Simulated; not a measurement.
`N=C[Si](N)(O)F`. The species carries charge 0 and has multiplicity 1.

Z-matrix (Å, degrees):
```
Si
C 1 1.885
O 1 1.622 2 103.9
N 1 1.687 2 116.7 3 122.2
F 1 1.596 2 105.4 3 -120.5
N 2 1.273 1 115.4 3 1.9
H 2 1.099 1 122.8 3 -178.0
H 3 0.968 1 110.4 2 -7.2
H 4 1.005 1 123.1 2 100.9
H 4 1.005 1 122.0 2 -94.3
H 6 1.021 2 112.7 1 179.9
```

(1) What are the harmonic wavenumbers in cm⁻¹ at PBE0-D4/def2-TZVP (finite differences of forces, unscaled)? (Best estimate.)

(2) Is this a minimum?

(3) Give the ideal-gas thermochemistry at 298.15 K and 1 bar (rigid rotor, harmonic oscillator; point group C1, symmetry number 1).

(4) Rotational constants (cm⁻¹)?

## Answers

(1) The program gave: 99, 163, 180, 214, 248, 307, 321, 328, 436, 543, 680, 685, 789, 834, 936, 977, 1015, 1152, 1197, 1404, 1573, 1681, 3015, 3441, 3638, 3738, 3768.

(2) Yes, all 27 modes are real.

(3) Zero-point energy 199.6 kJ/mol; H(298) − E = 223.1 kJ/mol; entropy 360.3 J/(mol·K), of which translation 167.3, rotation 114.0, vibration 79.1; G(298) − E = 115.7 kJ/mol. Modes under 100 cm⁻¹ are hindered rotations or soft bends, so the harmonic entropy is rough.

(4) 0.1344, 0.07372, 0.07061.

Wall times of runs on this molecule (11 atoms): PBE0-D4/def2-TZVP relaxation, 58 s; PBE0-D4/def2-TZVP vibrational analysis, 2.9 min. They ran on 4 threads of Arm Neoverse V1. The hosts were shared, so the times are rough. The program was a development build.
